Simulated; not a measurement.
Bond length: PBE against B3LYP (VWN5) for 6 species with O–H bonds (Å; each level at its own relaxed geometries; where no basis is named, def2-TZVP; DFT functionals carry a dispersion term only where D3 is named).

```json
[
 {"species": "[GeH5O4]+ (SMILES [OH][Ge]([OH])([OH])[OH2+]), singlet", "quantity": "mean O–H bond", "PBE": "0.979"},
 {"species": "[H7OSi2]+ (SMILES [SiH3][OH+][SiH3]), singlet", "quantity": "mean O–H bond", "PBE": "0.978"},
 {"species": "Si(OH)4 (SMILES O[Si](O)(O)O), singlet", "quantity": "mean O–H bond", "PBE": "0.970"},
 {"species": "Al2H4O2, [OH][AlH][O][AlH2] (Cs), singlet", "quantity": "mean O–H bond", "PBE": "0.967"},
 {"species": "Al(Me)(OH)2 (SMILES [CH3][Al]([OH])[OH]), singlet", "quantity": "mean O–H bond", "PBE": "0.967"},
 {"species": "Ge(OH)4 (SMILES [OH][Ge]([OH])([OH])[OH]), singlet", "quantity": "mean O–H bond", "PBE": "0.973"}
]
```

Q: In which direction, and by how much, should these PBE values differ from B3LYP (VWN5)?

A: Over these rows PBE lies above B3LYP (VWN5) in 6 and below it in 0. Mean signed difference +0.009 Å (median +0.009), mean absolute 0.009 Å. Range: +0.007 ([H7OSi2]+ (SMILES [SiH3][OH+][SiH3]), singlet) to +0.009 ([GeH5O4]+ (SMILES [OH][Ge]([OH])([OH])[OH2+]), singlet); nearest: [H7OSi2]+ (SMILES [SiH3][OH+][SiH3]), singlet.

| species | quantity | PBE | B3LYP (VWN5) | PBE − B3LYP (VWN5) |
|---|---|---|---|---|
| [H7OSi2]+ (SMILES [SiH3][OH+][SiH3]), singlet | mean O–H bond | 0.978 | 0.971 | +0.007 |
| [GeH5O4]+ (SMILES [OH][Ge]([OH])([OH])[OH2+]), singlet | mean O–H bond | 0.979 | 0.970 | +0.009 |
| Si(OH)4 (SMILES O[Si](O)(O)O), singlet | mean O–H bond | 0.970 | 0.961 | +0.009 |
| Al2H4O2, [OH][AlH][O][AlH2] (Cs), singlet | mean O–H bond | 0.967 | 0.958 | +0.009 |
| Al(Me)(OH)2 (SMILES [CH3][Al]([OH])[OH]), singlet | mean O–H bond | 0.967 | 0.958 | +0.009 |
| Ge(OH)4 (SMILES [OH][Ge]([OH])([OH])[OH]), singlet | mean O–H bond | 0.973 | 0.964 | +0.009 |

B3LYP (VWN5) is itself an approximate functional, so these are differences between two approximations. How the rows were picked: each rests on the lowest structure that B3LYP (VWN5) found for a species, here main-group singlets alone whose bonds of this kind lie within 0.06 Å of each other, and only if it has the bonds drawn (isomer and cluster sets apart). 7 such values of this class stand on points that pass the checks (modes over 15 cm⁻¹, clear bonding, no singlet with degenerate open orbitals and, where defined, T1 under 0.022 for singlets or 0.03 for open shells and <S²> within 0.1 of the pure value); species with a large T1 in CCSD(T) are not taken. For 6 of them PBE reaches like points (same bonds, angles within 12°, torsions within 30°, angle sums at three-coordinate atoms within 8°) that pass too; the other 1 are left out, so the spread may be understated. All of them are shown. Differences are taken before rounding.
